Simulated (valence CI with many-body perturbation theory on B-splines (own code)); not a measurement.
Results of a calculation; reference values are marked as such.
## From CI to CI+MBPT in Po33+

Method: relativistic CI+MBPT: five valence electrons over a frozen Dirac-Fock core [Kr] 4d10, a basis of 7 s, 7 p, 7 d, 7 f, 4 g, 2 h functions for each j, with the one-electron correlation potential Σ1, the two-electron term Σ2, the three-electron term Σ3, Breit, model QED; selected CI, second order for the rest, scaled by the run's own slope (own B-spline code, finite nucleus).

The last digits are not significant, and no measured levels were compared; by estimate large intervals hold to a few tenths of a per cent, small ones and those within an open d or f shell to about a per cent. Core correlation moves these levels by up to 6600 cm⁻¹, and in measured spectra 5 to 20 % of such shifts remained as error; rates that hang on mixing are uncertain with them. Among the levels kept, up to 660 cm⁻¹ of a level comes from second order outside the variational space, and about a tenth of that is noise between levels of different J, which matters for small intervals. Only levels of the ground parity were solved; by the run's estimate the other parity begins above the list, which can be wrong where configurations are misplaced.

Each rung adds one term. CI alone is the Dirac-Coulomb CI over the frozen core; QED comes last and gives the full result, which names the levels. Energies are above (4f5/2^5) J=5/2 on the same rung, in cm⁻¹.

Levels are named by their leading jj configuration (3d3/2^4 stands for four electrons in 3d with j = 3/2), which in mixed levels can hold well under half, so a name can repeat and another be missing. Letters in brackets count levels of one name in rising energy.

| Level | CI alone | + Σ1 | + Σ2 | + Σ3 | + Breit | Full |
| --- | --- | --- | --- | --- | --- | --- |
| (4f5/2^4 4f7/2) J=7/2 [a] | 35842 | 36582 | 38476 | 38749 | 36280 | 36502 |
| (4f5/2^4 4f7/2) J=5/2 | 48427 | 49103 | 50330 | 50343 | 48414 | 48607 |
| (4f5/2^4 4f7/2) J=3/2 [a] | 52362 | 53095 | 54404 | 54557 | 52554 | 52764 |
| (4f5/2^4 4f7/2) J=1/2 | 58781 | 59642 | 60929 | 60938 | 58470 | 58714 |
| (4f5/2^4 4f7/2) J=9/2 [a] | 60499 | 61567 | 63962 | 64236 | 60068 | 60379 |
| (4f5/2^4 4f7/2) J=11/2 [a] | 75377 | 76478 | 78556 | 78703 | 73782 | 74093 |
| (4f5/2^4 4f7/2) J=15/2 | 78252 | 79017 | 80579 | 80092 | 74491 | 74696 |
| (4f5/2^4 4f7/2) J=7/2 [b] | 76338 | 77443 | 79217 | 79490 | 75836 | 76147 |
| (4f5/2^4 4f7/2) J=13/2 | 83947 | 84984 | 86641 | 86509 | 80980 | 81262 |
| (4f5/2^4 4f7/2) J=9/2 [b] | 94916 | 96104 | 97254 | 97621 | 93139 | 93465 |
| (4f5/2^3 4f7/2^2) J=5/2 [a] | 101478 | 102876 | 104935 | 105245 | 101467 | 101851 |
| (4f5/2^4 4f7/2) J=11/2 [b] | 110019 | 111330 | 112561 | 113129 | 107787 | 108145 |
| (4f5/2^3 4f7/2^2) J=15/2 [a] | 113328 | 114906 | 118569 | 118589 | 110873 | 111318 |
| (4f5/2^3 4f7/2^2) J=9/2 [a] | 111826 | 113155 | 115728 | 115681 | 111284 | 111649 |
| (4f5/2^3 4f7/2^2) J=3/2 [a] | 112024 | 113528 | 116999 | 117299 | 113244 | 113662 |
| (4f5/2^3 4f7/2^2) J=5/2 [b] | 114460 | 115685 | 116567 | 116895 | 113659 | 113991 |
| (4f5/2^3 4f7/2^2) J=13/2 [a] | 118491 | 120025 | 122490 | 122600 | 115949 | 116377 |
| (4f5/2^3 4f7/2^2) J=11/2 [a] | 118054 | 119523 | 121689 | 121906 | 116314 | 116717 |
| (4f5/2^3 4f7/2^2) J=1/2 | 125439 | 126801 | 129846 | 129395 | 126045 | 126412 |
| (4f5/2^3 4f7/2^2) J=17/2 [a] | 131633 | 133163 | 136097 | 136086 | 127686 | 128105 |
| (4f5/2^3 4f7/2^2) J=7/2 [a] | 128470 | 130094 | 132897 | 133046 | 127999 | 128440 |
| (4f5/2^3 4f7/2^2) J=3/2 [b] | 131574 | 132805 | 131078 | 132315 | 129082 | 129396 |
| (4f5/2^3 4f7/2^2) J=7/2 [b] | 138948 | 140245 | 141083 | 141211 | 137268 | 137610 |
| (4f5/2^3 4f7/2^2) J=9/2 [b] | 143901 | 145539 | 148266 | 148368 | 142518 | 142959 |
| (4f5/2^3 4f7/2^2) J=15/2 [b] | 146818 | 148454 | 150710 | 150552 | 142664 | 143105 |
| (4f5/2^3 4f7/2^2) J=9/2 [c] | 146606 | 148086 | 148505 | 148567 | 143769 | 144158 |
| (4f5/2^3 4f7/2^2) J=19/2 | 150681 | 152352 | 155039 | 155070 | 144858 | 145309 |
| (4f5/2^3 4f7/2^2) J=11/2 [b] | 150804 | 152448 | 154437 | 154471 | 148060 | 148500 |
| (4f5/2^3 4f7/2^2) J=21/2 | 157066 | 158708 | 161093 | 161214 | 149892 | 150332 |
| (4f5/2^3 4f7/2^2) J=13/2 [b] | 154718 | 156396 | 159030 | 158713 | 151489 | 151936 |
| (4f5/2^3 4f7/2^2) J=5/2 [c] | 152376 | 154104 | 155507 | 156030 | 151671 | 152105 |

Problem. How does the ionisation energy move along the ladder, and which term matters most?

Solution. CI alone 1281.6, + Σ1 1285.2, + Σ2 1297.9, + Σ3 1297.9, + Breit 1297.5, + QED 1297.6 eV. The largest step is Σ2, 12.7 eV. NIST lists 1320 ± 70 eV (theoretical).

Run time: the calculation behind this needed 9.6 min on one thread of Intel Xeon at 2.3 GHz. The host was shared with other jobs.
